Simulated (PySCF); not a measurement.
**Relativistic effects on the NMR shieldings of `[CH3][Cd][CH3]`, C₂H₆Cd**

Cartesian coordinates in Å; atom numbers follow the order of the lines, from 1:
```xyz
9

Cd    0.023    0.018    0.000
C    -0.002   -0.014    2.213
H    -0.438    0.902    2.613
H     1.005   -0.110    2.618
H    -0.593   -0.855    2.579
C     0.005    0.017   -2.212
H    -1.018    0.016   -2.590
H     0.508   -0.867   -2.605
H     0.510    0.895   -2.614
```

Level of theory for the GIAO shieldings: PBE0/pcJ-1 (dyall-v2z on Cd), no solvent, finite nuclei, structure from GFN2-xTB (PySCF integrals, density fitting). The geometry comes from tight binding, so the shape of the complex may be an artefact.

Equivalent atoms are averaged.

Isotropic shieldings, non-relativistic:
```tsv
atoms	σ (ppm)
Cd1	3277
C2/C6	198.0
H3/H4/H5/H7/H8/H9	32.01
```

Task: Give the shieldings of the two-component calculation and the changes.

Result: 
```csv
atoms,place against the nearest atom past Zn,scalar change,spin change,"σ, full (ppm)"
Cd1,itself,+38,+749,4064
C2/C6,bonded,-5.7,-6.5,185.7
H3/H4/H5/H7/H8/H9,2 bonds away,-0.26,-0.04,31.71
```

Scalar change: spin-free X2C less non-relativistic. Spin change: spin–orbit X2C less spin-free X2C; at a heavy nucleus it also holds the spin-dependent field terms, which shield all compounds of the element alike (a few ppm at F already). Among H and C the largest spin change is at C2/C6 (bonded): deshielded by 6.5 ppm, so its chemical shift rises against a spin-free estimate.

Task: How much does spin–orbit coupling lower the total energy, and what happens to the HOMO–LUMO gap?

Result: With screened-nuclear spin–orbit coupling the energy falls by 17.3 eV, nearly all of it in the cores of the heavy atoms; the gap goes from 6.59 to 6.54 eV.

Run times: 3 timed runs behind this (PBE0/pcJ-1 Cd:dyall-v2z NMR shielding; inputs of 9 atoms) took 29 s to 1.8 min of wall time each, on one thread of Arm Neoverse V1. The hosts were shared, so the times are rough.
